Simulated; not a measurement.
Gas-phase electronic energies from the program, PBE0-D4/def2-TZVP geometries. CBS: MP2 limit from def2 TZ/QZ plus the TZ coupled-cluster correction, frozen cores. This one scheme is used for every species. For Ge outer-core shells are correlated without core-valence functions, which leaves a few kJ/mol of doubt a bond. Scalar relativity is left out up to krypton. One conformer a species, not always the lowest.

`C#CBCC` + GeH₄ → `CC[BH][GeH3]` + `C#C`  (formal exchange of groups at a B–C bond)

| species | CCSD(T)/CBS(def2) energy (Eh) |
| --- | --- |
| `C#CBCC` | -181.15678 |
| GeH₄ | -2078.49493 |
| `CC[BH][GeH3]` | -2182.40126 |
| `C#C` | -77.22717 |

**Question.** Work out ΔE.

**Answer.** ΔE = (-2182.40126) + (-77.22717) − (-181.15678) − (-2078.49493) = 0.02328 Eh = +61.1 kJ/mol.

Largest T1 diagnostic among the species: 0.013.

In def2-TZVPP, CCSD(T) changes the Hartree–Fock value by −15.1 kJ/mol (the triples alone add +0.1 kJ/mol) and MP2 changes it by −11.3 kJ/mol. The D4 term adds −4.6 kJ/mol with B3LYP and −2.5 kJ/mol with PBE0; it sums over pairs of atoms, weighted by their polarisabilities, and B3LYP, whose exchange is more repulsive, gets the larger term.

B3LYP here is the variant with VWN-RPA as its local correlation; programs differ in this.

Wall times of runs on species here (4 to 13 atoms): PBE0-D4/def2-TZVPP single point (4 runs), 0.4 to 3.5 s each; CCSD(T)/def2-TZVPP single point (4 runs), 1.1 s to 4.3 min each. They ran on 2 to 4 threads of Arm Neoverse V1 (where recorded). Some hosts were shared, and the program was a development build.
